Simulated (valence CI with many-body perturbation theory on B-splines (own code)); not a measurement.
From CI to CI+MBPT in Pa¹⁸⁺

Computed by valence CI with perturbative core correlation (CI+MBPT): five valence electrons over a frozen Dirac-Fock core [Xe] 4f14, radial functions for each j: 7 s, 7 p, 8 d, 6 f, 4 g, 1 h, with the one-electron correlation potential Σ1, the two-electron term Σ2, the three-electron term Σ3, Breit, model QED; selected CI, second order for the rest (own B-spline code, finite nucleus).

No measured levels were compared; by estimate terms of the open shell hold to 2 to 4 % of their energy, and close levels can change places. Among the levels kept, up to 280 cm⁻¹ of a level comes from second order outside the variational space, and about a tenth of that is noise between levels of different J, which matters for small intervals. The list stops below the first excitations out of the core. Only levels of the ground parity were solved; by the run's estimate the other parity begins above the list, which can be wrong where configurations are misplaced.

Each rung adds one term. CI alone is the Dirac-Coulomb CI over the frozen core; QED comes last and gives the full result, which names the levels. Energies are above (5d3/2^4 5d5/2) J=5/2 on the same rung, in cm⁻¹.

Levels are named by their leading jj configuration (3d3/2^4 stands for four electrons in 3d with j = 3/2), which in mixed levels can hold well under half, so a name can repeat and another be missing. Letters in brackets count levels of one name in rising energy.

```tsv
Level	CI alone	Σ1	Σ2	Σ3	Breit	QED	Full
(5d3/2^3 5d5/2^2) J=5/2 [a]	50244	+1071	+536	+346	-1054	+169	51312
(5d3/2^3 5d5/2^2) J=7/2 [a]	72387	+1105	-643	-185	-1066	+166	71765
(5d3/2^3 5d5/2^2) J=3/2 [a]	73447	+1104	+495	-345	-1003	+168	73866
(5d3/2^3 5d5/2^2) J=11/2	78132	+1143	-1643	-112	-1201	+168	76488
(5d3/2^3 5d5/2^2) J=9/2	83934	+1178	-1393	-280	-1163	+174	82451
(5d3/2^3 5d5/2^2) J=5/2 [b]	87017	+1231	-497	-401	-1198	+185	86337
(5d3/2^3 5d5/2^2) J=1/2	89722	+1263	+516	-505	-1144	+189	90042
(5d3/2^3 5d5/2^2) J=7/2 [b]	97179	+1174	-1343	-879	-1099	+171	95203
(5d3/2^3 5d5/2^2) J=3/2 [b]	117342	+1371	+1010	-873	-1206	+202	117847
(5d3/2^2 5d5/2^3) J=5/2 [a]	121468	+2132	+1408	-31	-2017	+329	123289
(5d3/2^2 5d5/2^3) J=7/2 [a]	135024	+2270	+131	-223	-2193	+346	135355
(5d3/2^2 5d5/2^3) J=11/2	139586	+2297	-1146	-83	-2290	+346	138710
(5d3/2^2 5d5/2^3) J=9/2 [a]	141652	+2268	-546	-296	-2221	+343	141199
(5d3/2^2 5d5/2^3) J=1/2 [a]	143809	+2323	+850	-442	-2137	+353	144756
(5d3/2^2 5d5/2^3) J=13/2	150916	+2342	-2080	-220	-2411	+350	148896
(5d3/2^2 5d5/2^3) J=3/2 [a]	146936	+2305	+2318	-554	-2151	+353	149207
(5d3/2^2 5d5/2^3) J=5/2 [b]	150877	+2303	+278	-596	-2173	+348	151037
(5d3/2^2 5d5/2^3) J=9/2 [b]	161542	+2319	+604	-696	-2241	+350	161878
(5d3/2^2 5d5/2^3) J=7/2 [b]	165633	+2346	-801	-898	-2276	+351	164355
```

The middle columns are the shifts that each term adds.

(1) How does the ionisation energy move along the ladder, and which term matters most?

Results:

(1) CI alone 419.86, + Σ1 421.79, + Σ2 423.75, + Σ3 423.80, + Breit 423.71, + QED 423.73 eV. The largest step is Σ2, 1.96 eV, with Σ1 about as large (1.93). NIST lists 423 ± 3 eV (theoretical).

The run behind this took 7.1 min of wall time on one thread of Arm Neoverse V2. The host was shared with other jobs.
